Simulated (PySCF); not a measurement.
**C2H3AlF3N: core ionisation energies**

Species: Al(NCMe)F3, C₂H₃AlF₃N.
Geometry (PBE0-D3(BJ)/def2-SVP, Å), atoms numbered from 1 in this order:
```
atom  x, y, z in Å
Al1    0.0259   -0.0056   -2.3658
N2     0.0336   -0.0028   -0.3732
C3     0.0174   -0.0072    0.7761
C4    -0.0023   -0.0102    2.2195
H5    -1.0421   -0.0644    2.5729
H6     0.4641    0.9114    2.5961
H7     0.5571   -0.8791    2.5946
F8     1.6593   -0.0075   -2.6851
F9    -0.7935    1.4120   -2.6684
F10   -0.7948   -1.4234   -2.6622
```

Computed, not measured: delta-SCF UKS SCAN, pcX-2 on the ionised atom, pcseg-1 elsewhere, spin-free X2C in PySCF. These are vertical core ionisation energies against the vacuum level, from separate self-consistent calculations with and without the core hole.

Question: What binding energy does each computed site have?

Answer: 
| atom(s) | bonded to | level | binding energy (eV) | above the level's lowest (eV) | count |
| --- | --- | --- | --- | --- | --- |
| C4 | C and 3 H | C 1s | 294.24 | 0.00 | 1 |
| C3 | N and C | C 1s | 294.98 | +0.74 | 1 |
| N2 | C and Al | N 1s | 407.67 | 0.00 | 1 |
| F8/F9/F10 | Al | F 1s | 691.00 | 0.00 | 3 |
| Al1 | 3 F and N | Al 1s | 1567.92 | 0.00 | 1 |

Lowest listed C 1s: C4, bonded to C and 3 H. Highest, 0.74 eV above it: C3, bonded to N and C.

Question: Express the binding energy of C 1s of C4 in atomic units and per mole.

Answer: 294.24 eV = 10.8131 Eh = 28390 kJ/mol.

The first atom of each set that the bonding makes equivalent was ionised and stands for the set. Isolated species at its PBE0-D3(BJ)/def2-SVP geometry, gas phase.

Timing: the PySCF run behind this (10 atoms in its input) took 73 s of wall time on one thread of Intel Xeon at 2.7 GHz, with a peak memory of 0.52 GiB. The host was shared with other jobs, which can slow a run.
